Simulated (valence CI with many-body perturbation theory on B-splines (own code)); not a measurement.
**Level structure of Rf54+**

Calculated by relativistic CI+MBPT: four valence electrons over a frozen Dirac-Fock core [Kr] 4d10, radial functions for each j: 7 s, 7 p, 7 d, 7 f, 4 g, 2 h, with the one-electron correlation potential Σ1, the two-electron term Σ2, the three-electron term Σ3, Breit, model QED; selected CI, second order for the rest, scaled by the run's own slope (own B-spline code, finite nucleus).

The last digits are not significant, and no measured levels were compared; by estimate large intervals hold to a few tenths of a per cent, small ones and those within an open d or f shell to about a per cent. The list stops below the first excitations out of the core. The start configuration was taken from a lighter ion of the sequence.

Levels 91 to 107 of 107, with energies above the lowest level, (4f5/2^4) J=4. "Leading %" is the weight of the configuration and term that name the level; weights of strongly mixed levels are sums over their largest components and can fall short. In the jj column 3d3/2^4 stands for four electrons in 3d with j = 3/2. Lifetimes count E1, E2, E3, M1 and M2 decay at the calculated energies, and are blank where another channel may lead or the interval is too uncertain; long ones can be off by a factor of two.

```
No.  Configuration  Term  J  E (cm⁻¹)  Leading %  Lifetime  Second component              Leading jj
 91            4f4    3G  5    876000         44   2.67 μs       26 % 4f4 3H    4f5/2 4f7/2^3 (94 %)
 92            4f4    3P  0    877470         70                 30 % 4f4 1S  4f5/2^2 4f7/2^2 (53 %)
 93            4f4    3K  8    930500         48   1.53 μs       21 % 4f4 5I          4f7/2^4 (97 %)
 94            4f4    1G  4    939230         61   2.79 μs       24 % 4f4 3F    4f5/2 4f7/2^3 (74 %)
 95            4f4    3F  3    950030         68   2.71 μs       16 % 4f4 3D    4f5/2 4f7/2^3 (99 %)
 96            4f4    1I  6    954640         63   2.38 μs       22 % 4f4 3H    4f5/2 4f7/2^3 (96 %)
 97            4f4    1H  5    961790         42   2.53 μs       35 % 4f4 3H    4f5/2 4f7/2^3 (72 %)
 98            4f4    1D  2    981700         40   1.72 μs       21 % 4f4 3P          4f7/2^4 (76 %)
 99            4f4    3P  1    982920         84   2.27 μs       14 % 4f4 3D    4f5/2 4f7/2^3 (98 %)
100            4f4    3H  5   1004400         38   1.71 μs       25 % 4f4 1H          4f7/2^4 (68 %)
101            4f4    1S  0   1011200         77                 19 % 4f4 3P  4f5/2^2 4f7/2^2 (41 %)
102            4f4    1D  2   1016600         51   2.11 μs       26 % 4f4 3P    4f5/2 4f7/2^3 (46 %)
103            4f4    3H  6   1062600         51   1.27 μs       18 % 4f4 1I          4f7/2^4 (92 %)
104            4f4    3F  4   1070500         42   1.28 μs       24 % 4f4 1G          4f7/2^4 (93 %)
105            4f4    1G  4   1087000         33   1.42 μs       26 % 4f4 3G          4f7/2^4 (82 %)
106            4f4    1D  2   1156700         43   1.28 μs       22 % 4f4 3D          4f7/2^4 (78 %)
107            4f4    1S  0   1281200         52    970 ns       46 % 4f4 3P          4f7/2^4 (81 %)
```

Where two levels of one J and parity lie close, their mixing, g and order are uncertain.

Timing: the calculation behind this took 2.3 min of wall time on one thread of Intel Xeon at 2.3 GHz. The host was shared, so the time is rough.
